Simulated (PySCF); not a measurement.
**A series of derivatives of Thioketene**

Parent skeleton `[CH2:1]=[C:2]=[S:3]`; one hydrogen on atom 1 is replaced by X. Hydrogens on one atom are averaged.

Level of theory: geometry: PBE0-D3(BJ)/def2-SVP, shielding tensors at PBE0/pcSseg-1 (GIAO), in PySCF 2.14 (gas phase, one computed conformer, non-relativistic).

References, each an isolated molecule treated in the same way: ¹³C (σ = 184.41 ppm) and ¹H (σ = 31.27 ppm) against TMS; ³³S (σ = 495.66 ppm) against CS2.

Parent (X = H): C1 52.5, C2 266.2, S3 329.3, H(C1) 4.45 ppm. Effects are Δδ = δ(X) − δ(H), positive for deshielding.

Known members:
```csv
X,C1,C2,S3,H(C1)
COCH3,+23.1,+4.7,+64.7,+1.13
SCH3,+28.7,+42.7,+227.2,+1.31
COO-,+13.1,+4.3,-106.9,-0.45
C2H5,+18.8,+10.7,+50.0,+0.44
Br,+35.8,+16.9,+175.2,+1.88
```

Four more derivatives gave (Δδ, ppm):
```
compound     C1      C2      S3  H(C1)
       1   -1.2   -10.7   -79.7  -0.02
       2  +80.1  +113.3  +640.6  +4.90
       3   -1.6    +0.7   +66.2  +0.66
       4  +12.1    +3.6   +69.4  +0.59
```

Their substituents are B(OH)2, CH2CN, CN, OSiH3. Which is which?

## Answers

1: X = B(OH)2 (OB(O)C=C=S); 2: X = OSiH3 ([SiH3]OC=C=S); 3: X = CN (N#CC=C=S); 4: X = CH2CN (N#CCC=C=S).

Spin–orbit coupling is absent, so the carbon bonded to Br is computed too deshielded.

Timing: 9 timed runs behind this (PBE0/pcSseg-1 NMR shielding; inputs of 5 to 11 atoms) took 4.1 to 11 s of wall time each (median 7.7 s), on one thread of Arm Neoverse N1 (where recorded). Some hosts were shared with other jobs, which can slow a run.
